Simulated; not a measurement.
Correlation energies from several functionals, in hartree. Species: Kr33+ [He] 2s1; Kr [Kr]; Ga+ [Ar] 3d10 4s2; Fr4+ [Hg] 6p3. All-electron calculation, non-relativistic Kohn-Sham, exchange-only PBE, spin-polarised, spherical densities, point nucleus. Program: a radial shooting solver on a logarithmic mesh with Libxc functionals. Every spin shell is full or empty, so the densities are truly spherical. Functionals are evaluated on that one density, not self-consistently.

functional      Kr33+       Kr      Ga+     Fr4+
PW92         -0.33930  -3.2665  -2.7125  -8.8823
PZ           -0.33967  -3.2647  -2.7086  -8.8894
Chachiyo     -0.33635  -3.2189  -2.6717  -8.7886
PBE         -0.058855  -1.7610  -1.4295  -5.2228
PBEsol      -0.077887  -2.0113  -1.6396  -5.8427
LYP         -0.093654  -1.7484  -1.4564  -4.5707
AM05         -0.29715  -3.0183  -2.4988  -8.3863
OP (B88)    -0.090365  -1.6873  -1.4026  -4.4839
revTPSS     -0.059197  -1.7920  -1.4569  -5.2586
r2SCAN      -0.062721  -1.7722  -1.4587  -5.2694

Cost: 4 timed runs behind this needed 0.1 to 0.45 s of wall time each, on one thread (processor not recorded).
